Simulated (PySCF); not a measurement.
H6BP, charge -1, doublet, at a GFN2-xTB geometry (a state made from the parent by changing its charge; the spin is typed, not shown lowest) (in this run its highest filled SCF level lies above zero, so its values depend strongly on the basis, on diffuse functions most of all); B3LYP/6-31G* in PySCF.

PySCF was given this input:
```python
from pyscf import gto, scf, dft

mol = gto.Mole()
mol.atom = '''
    B     0.359092    1.092579    0.709708
    H     1.497031    1.004533    1.103389
    H     0.224572    2.014918   -0.057943
    H    -0.426166    1.128521    1.626417
    P    -0.086713   -0.515713   -0.305301
    H     0.265643   -0.118857   -1.739069
    H    -1.417698   -0.312391   -0.677803
    H    -0.638154   -1.443922    0.775986
'''
mol.basis = '6-31g*'
mol.charge = -1
mol.spin = 1
mol.verbose = 4
mol.build()

mf = dft.UKS(mol)
mf.xc = 'b3lyp'
mf.kernel()
mf.analyze()
```

Task: Write the output that PySCF gives for this input, abridged.

Result: 
```
PySCF version 2.14.0

[INPUT] verbose = 4
[INPUT] num. atoms = 8
[INPUT] num. electrons = 27
[INPUT] charge = -1
[INPUT] spin (= nelec alpha-beta = 2S) = 1
[INPUT] symmetry False subgroup None
[INPUT] Mole.unit = angstrom
[INPUT] Symbol           X                Y                Z      unit          X                Y                Z       unit  Magmom
[...]
nuclear repulsion = 58.1481456966782
number of shells = 26
number of NR pGTOs = 102
number of NR cGTOs = 44
basis = 6-31g*
ecp = {}

******** <class 'pyscf.dft.uks.UKS'> ********
method = UKS
initial guess = minao
damping factor = 0
level_shift factor = 0
DIIS = <class 'pyscf.scf.diis.CDIIS'>
diis_start_cycle = 1
diis_space = 8
diis_damp = 0
SCF conv_tol = 1e-09
SCF conv_tol_grad = None
SCF max_cycles = 50
direct_scf = True
direct_scf_tol = 1e-13
number electrons alpha = 14  beta = 13
XC library pyscf.dft.libxc version 7.1.2
    S. Lehtola, C. Steigemann, M. J. T. Oliveira, and M. A. L. Marques,  SoftwareX 7, 1–5 (2018)
XC functionals = b3lyp
    P. J. Stephens, F. J. Devlin, C. F. Chabalowski, and M. J. Frisch,  J. Phys. Chem. 98, 11623 (1994)
radial grids:
    Treutler-Ahlrichs [JCP 102, 346 (1995); DOI:10.1063/1.469408] (M4) radial grids

becke partition: Becke, JCP 88, 2547 (1988); DOI:10.1063/1.454033
pruning grids: <function nwchem_prune>
grids dens level: 3
symmetrized grids: False
atomic radii adjust function: <function treutler_atomic_radii_adjust>
small_rho_cutoff = 0
Set gradient conv threshold to 3.16228e-05
tot grids = 92080
init E= -369.552723026526

cycle= 1 E= -369.675296244638  delta_E= -0.123  |g|= 0.297  |ddm|= 1.88
cycle= 2 E= -369.674130046743  delta_E= 0.00117  |g|= 0.304  |ddm|=  1.1
cycle= 3 E= -369.744621654276  delta_E= -0.0705  |g|= 0.0138  |ddm|= 0.557
cycle= 4 E= -369.744772305525  delta_E= -0.000151  |g|= 0.0045  |ddm|= 0.0338
cycle= 5 E= -369.744789557495  delta_E= -1.73e-05  |g|= 0.000803  |ddm|= 0.0112
cycle= 6 E= -369.744790509566  delta_E= -9.52e-07  |g|= 0.00029  |ddm|= 0.00306
cycle= 7 E= -369.744790604488  delta_E= -9.49e-08  |g|= 8.19e-05  |ddm|= 0.00123
cycle= 8 E= -369.744790613292  delta_E= -8.8e-09  |g|= 1.53e-05  |ddm|= 0.000274
cycle= 9 E= -369.74479061379  delta_E= -4.98e-10  |g|= 6.86e-06  |ddm|= 8.21e-05
Extra cycle  E= -369.744790613806  delta_E= -1.55e-11  |g|= 6e-06  |ddm|= 2.42e-05
converged SCF energy = -369.744790613806  <S^2> = 0.75545443  2S+1 = 2.005447
**** SCF Summaries ****
Total Energy =                        -369.744790613806003
[...]
spin_pop of  0 B 3py       0.00004
spin_pop of  0 B 3pz      -0.00002
spin_pop of  0 B 3dxy     -0.00001
spin_pop of  0 B 3dyz      0.00005
spin_pop of  0 B 3dz^2     0.00001
spin_pop of  0 B 3dxz      0.00001
spin_pop of  0 B 3dx2-y2    0.00005
spin_pop of  1 H 1s        0.00512
spin_pop of  1 H 2s        0.00002
spin_pop of  2 H 1s       -0.00047
spin_pop of  2 H 2s        0.00003
spin_pop of  3 H 1s        0.00006
spin_pop of  3 H 2s        0.00001
spin_pop of  4 P 1s        0.00001
spin_pop of  4 P 2s        0.00089
spin_pop of  4 P 3s        0.09863
spin_pop of  4 P 4s        0.00334
spin_pop of  4 P 2px       0.00001
spin_pop of  4 P 2py       0.00001
spin_pop of  4 P 2pz      -0.00000
spin_pop of  4 P 3px       0.10744
spin_pop of  4 P 3py       0.18890
spin_pop of  4 P 3pz      -0.02051
spin_pop of  4 P 4px       0.00316
spin_pop of  4 P 4py       0.00885
spin_pop of  4 P 4pz       0.00115
spin_pop of  4 P 3dxy      0.00079
spin_pop of  4 P 3dyz      0.00304
spin_pop of  4 P 3dz^2     0.00321
spin_pop of  4 P 3dxz      0.00186
spin_pop of  4 P 3dx2-y2   -0.00030
spin_pop of  5 H 1s        0.28996
spin_pop of  5 H 2s        0.00937
spin_pop of  6 H 1s        0.00260
spin_pop of  6 H 2s        0.00062
spin_pop of  7 H 1s        0.28875
spin_pop of  7 H 2s        0.00931
 ** Mulliken Spin Density (per atom)  **
spin density of  0 B =     -0.00588
spin density of  1 H =      0.00514
spin density of  2 H =     -0.00044
spin density of  3 H =      0.00007
spin density of  4 P =      0.40049
spin density of  5 H =      0.29933
spin density of  6 H =      0.00322
spin density of  7 H =      0.29807
 ** Mulliken pop alpha/beta on meta-lowdin orthogonal AOs **
 ** Mulliken pop       alpha | beta **
In total            14.00000 | 13.00000
 ** Mulliken atomic charges   ( Nelec_alpha | Nelec_beta ) **
charge of  0B =     -0.58217  (     2.78815      2.79403 )
charge of  1H =     -0.05270  (     0.52892      0.52378 )
charge of  2H =     -0.05011  (     0.52483      0.52527 )
charge of  3H =     -0.04991  (     0.52499      0.52492 )
charge of  4P =      0.12435  (     7.63807      7.23758 )
charge of  5H =     -0.15955  (     0.72944      0.43011 )
charge of  6H =     -0.07093  (     0.53708      0.53386 )
charge of  7H =     -0.15897  (     0.72852      0.43045 )

WARN: System has nonzero charge -1; the dipole moment is origin-dependent.
Location of origin: [0. 0. 0.]

Dipole moment(X, Y, Z, Debye): -0.93707, -1.91819, -1.35546
```
